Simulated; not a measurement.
Valence configurations of Es III (all share [Rn]). Calculated with a radial shooting solver on a logarithmic mesh with Libxc functionals: scalar-relativistic Kohn-Sham, PBEsol, spin-polarised, spherical densities, point nucleus; open shells are filled with parallel spins first (spin-orbit coupling, left out, can overturn this in heavy ions). Energies are relative to 5f11; eigenvalues in eV for spin up.

| valence | E (eV) | moment (Bohr magnetons) | e(5f) | e(6d) | e(7p) | e(7s) |
|---|---|---|---|---|---|---|
| 5f11 | 0.000 | 3 | -19.800 | - | - | - |
| 5f10.5 7s0.5 | 1.691 | 4 | -22.895 | - | - | -16.753 |
| 5f10.5 6d0.5 | 2.717 | 4 | -22.113 | -14.185 | - | - |
| 5f10 7s1 | 4.188 | 5 | -26.113 | - | - | -17.901 |
| 5f10 6d1 | 5.931 | 5 | -24.462 | -15.094 | - | - |
| 5f10 7p1 | 10.395 | 5 | -27.735 | - | -12.615 | - |
| 5f9 6d2 | 13.981 | 7 | -29.258 | -16.791 | - | - |
| 5f8 6d1 7s2 | 25.527 | 7 | -38.080 | -20.518 | - | -20.344 |
| 5f9 7p2 | 25.870 | 7 | -35.972 | - | -14.576 | - |

NIST lists [Rn] 5f11 as the ground configuration; this level of theory agrees among the configurations tried. The energies are those of spherical high-spin densities, not of single terms.

Cost: 9 timed runs behind this took 0.36 to 0.4 s of wall time each (median 0.39 s), on one thread (processor not recorded).
